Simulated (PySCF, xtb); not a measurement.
C5H12Si, SMILES C[C@H]1CC[Si@@H]1C.

Harmonic wavenumbers (cm⁻¹) from GFN2-xTB (xtb) at its own minimum, in rising order: 72, 110, 132, 162, 220, 264, 379, 473, 558, 627, 643, 703, 717, 803, 820, 842, 880, 928, 994, 1015, 1031, 1132, 1146, 1175, 1216, 1234, 1275, 1317, 1368, 1413, 1475, 1482, 1487, 1498, 1508, 1512, 2202, 2938, 2978, 2996, 3000, 3003, 3017, 3021, 3028, 3044, 3050, 3051.

Q: What does PBE0-D3(BJ)/def2-SVP run with PySCF give at its own minimum? (Estimate from the structure and the level; the computed values follow.)

A: 115, 146, 152, 187, 230, 272, 376, 445, 589, 603, 678, 689, 742, 772, 821, 873, 891, 904, 967, 977, 985, 1089, 1136, 1162, 1203, 1242, 1259, 1272, 1340, 1395, 1419, 1427, 1428, 1462, 1466, 1471, 2194, 3036, 3043, 3044, 3055, 3080, 3100, 3119, 3138, 3159, 3162, 3164. Paired by order, the mean absolute difference is 41 cm⁻¹ and the zero-point energies are 97.1 and 97.9 kcal/mol.
